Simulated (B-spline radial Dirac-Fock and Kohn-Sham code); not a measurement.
These are calculated numbers from a radial atomic solver; the model is independent-particle rates on relativistic LDA orbitals of the hole state (multipoles up to L = 3, Coulomb Auger matrix elements, transition energies from Dirac-Fock). Free neutral atoms.

Problem. Order these holes by fluorescence yield, smallest first.
A. Rg L3 (2p3/2)
B. Mo M4 (3d3/2)
C. Tc L3 (2p3/2)
D. Rn L3 (2p3/2)
E. Bi M4 (3d3/2)

Solution. B (0.000264), E (0.0319), C (0.0408), D (0.379), A (0.595).
